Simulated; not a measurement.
Valence configurations of Ts I (all share [Rn]). Calculated with a radial shooting solver on a logarithmic mesh with Libxc functionals: scalar-relativistic Kohn-Sham, PBE, spin-polarised, spherical densities, finite nucleus; open shells are filled with parallel spins first (spin-orbit coupling, left out, can overturn this in heavy ions); Fermi nuclear charge, rms radius 6.13 fm (estimated from 0.836 A^(1/3) + 0.57 fm). Energies are relative to 5f14 6d10 7s2 7p5; eigenvalues in eV for spin up.

5f14 6d10 7s2 7p5: E (eV) 0.000; moment (Bohr magnetons) 1; e(5f) -140.18; e(6d) -31.229; e(7p) -6.409; e(7s) -24.737
5f14 6d9.5 7s2 7p5.5: E (eV) 12.865; moment (Bohr magnetons) 1; e(5f) -142.63; e(6d) -33.070; e(7p) -6.762; e(7s) -25.808
5f14 6d10 7s1 7p6: E (eV) 18.688; moment (Bohr magnetons) 1; e(5f) -142.50; e(6d) -33.322; e(7p) -7.077; e(7s) -26.293
5f14 6d10 7s1.5 7p5.5: E (eV) 9.297; moment (Bohr magnetons) 1; e(5f) -141.35; e(6d) -32.285; e(7p) -6.746; e(7s) -25.523
5f13 6d10 7s2 7p6: E (eV) 139.74; moment (Bohr magnetons) 1; e(5f) -153.18; e(6d) -36.151; e(7p) -7.105; e(7s) -27.096
5f14 6d9 7s2 7p6: E (eV) 26.221; moment (Bohr magnetons) 1; e(5f) -145.07; e(6d) -34.890; e(7p) -7.104; e(7s) -26.854
5f13.5 6d10 7s2 7p5.5: E (eV) 68.513; moment (Bohr magnetons) 1; e(5f) -146.66; e(6d) -33.686; e(7p) -6.762; e(7s) -25.925

A standard periodic table (an extrapolation for this element) lists [Rn] 5f14 6d10 7s2 7p5 as the ground configuration; this level of theory agrees among the configurations tried. The energies are those of spherical high-spin densities, not of single terms.

Cost: 7 timed runs behind this needed 0.49 to 0.53 s of wall time each (median 0.5 s), on one thread (processor not recorded).
